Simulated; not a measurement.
Results of a calculation; reference values are marked as such.
Sg+, 105 electrons, occupied as [Rn] 5f14 6d1 7s2 6f2 (not the ground configuration). Code: a radial shooting solver on a logarithmic mesh with Libxc functionals. Model: Dirac Kohn-Sham, LDA (Slater exchange, Perdew-Zunger correlation), spin-unpolarised, spherical densities, point nucleus; open shells fill j = l - 1/2 first.

Unscreened Slater integrals over Kohn-Sham orbitals (cm^-1). Large and small components are both included. Empty in this configuration: 6d5/2.

F0(6f5/2,6f5/2): 34241
F2(6f5/2,6f5/2): 17414
F4(6f5/2,6f5/2): 11208
F0(6f5/2,7s1/2): 43634
G3(6f5/2,7s1/2): 8109.0
F0(6f5/2,6d3/2): 44605
F2(6f5/2,6d3/2): 10632
G1(6f5/2,6d3/2): 6501.9
G3(6f5/2,6d3/2): 3974.1
F0(6f5/2,5f7/2): 45541
F2(6f5/2,5f7/2): 3365.3
F4(6f5/2,5f7/2): 927.74
G2(6f5/2,5f7/2): 561.55
G4(6f5/2,5f7/2): 440.19
G6(6f5/2,5f7/2): 346.07
F0(6f5/2,6d5/2): 44467
F2(6f5/2,6d5/2): 11401
F4(6f5/2,6d5/2): 5432.9
G1(6f5/2,6d5/2): 7635.9
G3(6f5/2,6d5/2): 4635.7
G5(6f5/2,6d5/2): 3261.9
F0(7s1/2,7s1/2): 77557
F0(7s1/2,6d3/2): 86719
G2(7s1/2,6d3/2): 29884
F0(7s1/2,5f7/2): 98021
G3(7s1/2,5f7/2): 5279.5
F0(7s1/2,6d5/2): 85339
G2(7s1/2,6d5/2): 32736
F0(6d3/2,6d3/2): 104840
F2(6d3/2,6d3/2): 56235
F0(6d3/2,5f7/2): 129620
F2(6d3/2,5f7/2): 41198
G3(6d3/2,5f7/2): 15125
G5(6d3/2,5f7/2): 11782
F0(6d3/2,6d5/2): 101950
F2(6d3/2,6d5/2): 54552
G2(6d3/2,6d5/2): 54341
G4(6d3/2,6d5/2): 36442
F0(5f7/2,5f7/2): 227940
F2(5f7/2,5f7/2): 114650
F4(5f7/2,5f7/2): 75658
F6(5f7/2,5f7/2): 55892
F0(5f7/2,6d5/2): 123620
F2(5f7/2,6d5/2): 37111
F4(5f7/2,6d5/2): 18679
G1(5f7/2,6d5/2): 15051
G3(5f7/2,6d5/2): 12678
G5(5f7/2,6d5/2): 9967.5
F0(6d5/2,6d5/2): 99343
F2(6d5/2,6d5/2): 53303
F4(6d5/2,6d5/2): 35722

The run behind this needed 0.34 s of wall time on one thread (processor not recorded).
